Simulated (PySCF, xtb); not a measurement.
C2H8FNSi, SMILES C[C@@H](N)[SiH2]F.

GFN2-xTB in xtb at its own geometry gives an orbital gap of 4.68 eV and a dipole moment of 1.79 D.

Geometry optimised at PBE0-D3(BJ)/def2-SVP. The structure was generated by enumeration; whether it is a known compound was not checked. Other conformers were not sampled.

Task: What does PBE/def2-TZVP run with PySCF give? (Estimate from the structure and the level; the computed values follow.)

Result: gap 4.97 eV (levels -5.59 and -0.61 eV), dipole 2.05 D.
